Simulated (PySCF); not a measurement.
## `c1(C=S)ccc(O)o1`, C$_{5}$H$_{4}$O$_{2}$S

Molfile (atoms numbered from 1):
```
C5H4O2S
     RDKit          3D

 12 12  0  0  0  0  0  0  0  0999 V2000
   -2.4854    0.6916   -0.2427 O   0  0  0  0  0  0  0  0  0  0  0  0
   -1.3378    0.0524   -0.1221 C   0  0  0  0  0  0  0  0  0  0  0  0
   -1.0813   -1.2851    0.0918 C   0  0  0  0  0  0  0  0  0  0  0  0
    0.3256   -1.3834    0.1313 C   0  0  0  0  0  0  0  0  0  0  0  0
    0.8421   -0.1157   -0.0578 C   0  0  0  0  0  0  0  0  0  0  0  0
    2.1537    0.4184   -0.1193 C   0  0  0  0  0  0  0  0  0  0  0  0
    3.5440   -0.4306    0.0364 S   0  0  0  0  0  0  0  0  0  0  0  0
   -0.2204    0.7618   -0.2129 O   0  0  0  0  0  0  0  0  0  0  0  0
   -2.3128    1.6317   -0.3869 H   0  0  0  0  0  0  0  0  0  0  0  0
   -1.8239   -2.0699    0.2021 H   0  0  0  0  0  0  0  0  0  0  0  0
    0.9364   -2.2713    0.2803 H   0  0  0  0  0  0  0  0  0  0  0  0
    2.1754    1.5076   -0.2891 H   0  0  0  0  0  0  0  0  0  0  0  0
  1  2  1  0
  2  3  2  0
  3  4  1  0
  4  5  2  0
  5  6  1  0
  6  7  2  0
  5  8  1  0
  8  2  1  0
  1  9  1  0
  3 10  1  0
  4 11  1  0
  6 12  1  0
M  END
```

The calculation used quadratic response CAM-B3LYP/aug-cc-pVDZ first hyperpolarisability, Taylor convention, gas phase in PySCF. Geometry: PBE0-D3(BJ)/def2-SVP.

(1) Give β for the processes computed.

Results:

(1) In au, Taylor convention; the vector part is βᵢ = ⅓ Σⱼ (βᵢⱼⱼ + βⱼᵢⱼ + βⱼⱼᵢ); β∥ is 3/5 of the vector part along the dipole, the dipole points from − to +:
| process | λ (nm) | β vector norm | β∥ | β HRS | depolarisation ratio |
| --- | --- | --- | --- | --- | --- |
| static β(0;0,0) | ∞ | 1955.9 | 1131.8 | 789.0 | 5.49 |
| second harmonic β(−2ω;ω,ω) | 1907 | 2267.9 | 1311.3 | 916.2 | 5.43 |
| Pockels β(−ω;ω,0) | 1907 | 2051.0 | 1186.5 | – | – |
| Pockels β(−ω;ω,0) | 1064 | 2292.9 | 1325.8 | – | – |

Second harmonics within 0.3 eV of the first excitation or beyond it are left out.

Q: Which lowest excitations, dipole and polarisabilities go with it?

A: S1 2.30 eV (f = 0.000); S2 3.69 eV (f = 0.497); S3 5.10 eV (f = 0.000); dipole 4.30 D; isotropic α 103.0 au static, 104.1 au at 1907 nm, 106.7 au at 1064 nm, 107.7 au at 953.5 nm.

The PySCF run behind this (12 atoms in its input) took 41 s on one thread of Arm Neoverse V1, with a peak memory of 0.87 GiB. The host was shared with other jobs, which can slow a run.
